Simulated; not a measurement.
```yaml
crystal:
  periodic: [false, false, false]
  atoms:
    - {symbol: O, position_ang: [0.387931, -2.399555, 0.125444]}
    - {symbol: C, position_ang: [0.127503, -1.247176, 0.070264]}
    - {symbol: N, position_ang: [0.808373, -0.156287, -0.460255]}
    - {symbol: Si, position_ang: [-0.465365, 0.846804, 0.066473]}
    - {symbol: F, position_ang: [-1.335688, 1.544181, -1.037633]}
    - {symbol: Cl, position_ang: [-0.118084, 2.209495, 1.491973]}
    - {symbol: O, position_ang: [-1.028517, -0.633849, 0.570876]}
    - {symbol: H, position_ang: [1.715846, -0.220716, -0.882943]}
basis:
  gaussian: {orbitals: STO-3G, final_grid: {core_spheres: 5, valence_spheres: 4, degree: 11}}
total_charge: -1
magnetization: {spin_polarized: true, initial_magnetization: 1}
hamiltonian: {xc: {name: wB97X-D}, dispersion: d3bjatm}
output: {forces: true}
```

```sh
$ dft run in.yaml --threads 4 --pin off --events-out ev --progress --plain --max-ram 10444MiB
```

Shortened log:

```
Error: YAML parse error: error: line 16 column 19: hamiltonian.xc: no functional is named "wB97X-D"; the names, which are not case-sensitive, are SVWN5, SPW92, PBE, PBE0, PBEsol, revPBE, revPBE0, RPBE, rPW86-PBE, HSE06, wPBEh, LC-wPBE, HISS, HF, BLYP, B3LYP, B3LYP5, BHLYP, CAM-B3LYP, r2SCAN, r2SCANh, r2SCAN0, r2SCAN50, B97, wB97, wB97X, wB97X-V, B97M-V, wB97M-V, B2PLYP, B2GP-PLYP, PBE0-DH, PBE-QIDH
14 | total_charge: -1
15 | magnetization: {spin_polarized: true, initial_magnetization: 1}
16 | hamiltonian: {xc: {name: wB97X-D}, dispersion: d3bjatm}
17 | output: {forces: true}
```

(1) What is wrong with this run?

Results:

(1) The method's name isn't one that the program takes here. The program refused the input.

HSE06 is defined as in plane-wave codes.
